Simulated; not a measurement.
The multiplicity was assumed; other spin states weren't computed.

B3LYP has the VWN-RPA correlation part, as in Gaussian. 

# Ti2O4 started as a ring (charge 0, multiplicity 1)

Calculation: the program with B3LYP-D3(BJ)/def2-TZVP // PBE-D3(BJ)/def2-SVP.

```
Quantity                                                Result
------------------------------------------------  ------------
HOMO                                                  -7.99 eV
dipole moment                                           0.00 D
LUMO                                                  -3.01 eV
HOMO–LUMO gap                                          4.98 eV
vertical ionisation energy (Delta-SCF)                10.12 eV
adiabatic ionisation energy (no zero-point term)       9.95 eV
hole reorganisation energy (four-point)               0.562 eV
total energy                                      -54429.95 eV
```

```xyz
6

Ti     1.3530     0.0052    -0.0568
Ti    -1.3530    -0.0052     0.0568
O     -0.0045     1.2491     0.0052
O      0.0045    -1.2491    -0.0052
O      2.2323     0.0026     1.3072
O     -2.2323    -0.0026    -1.3072
```
Charge 0, spin multiplicity 1.
